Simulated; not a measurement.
The gradient vanishes at this geometry of CH5GaN (charge +1), reached from a start meant as [Ga(Me)(NH2)]+ but with the C and N positions exchanged, so that it is the isomer [H2C–Ga–NH3]+.

```xyz
8

Ga    -0.6275    -0.5125     0.0747
C      0.5545    -1.4486     1.1750
H     -0.9419     1.9702    -0.6618
H     -0.3593     1.1259    -1.9355
H      0.6587     1.5914    -0.7293
N     -0.2794     1.2401    -0.9247
H      0.7911    -2.4472     0.7910
H      0.2038    -1.5194     2.2106
```
Charge +1, spin multiplicity 1.

Minimum or saddle, according to PBE0/def2-TZVP, restricted?

First-order saddle, 49i cm⁻¹. Modes (cm⁻¹): 49i, 106, 227, 404, 627, 667 (the lowest ones). The lowest imaginary mode moves mainly H4, H3, H5. Stepping along it and relaxing lowers the energy by 0.11 kcal/mol: the bonds are kept (that point against this one: another conformation, C–Ga–N–H torsions 59/180° against 2/118/122°), and the point group is then Cs (minimum). Another start of this set ends at the intended structure (SMILES [CH3][Ga+][NH2]; C1), 47.5 kcal/mol lower than this minimum.
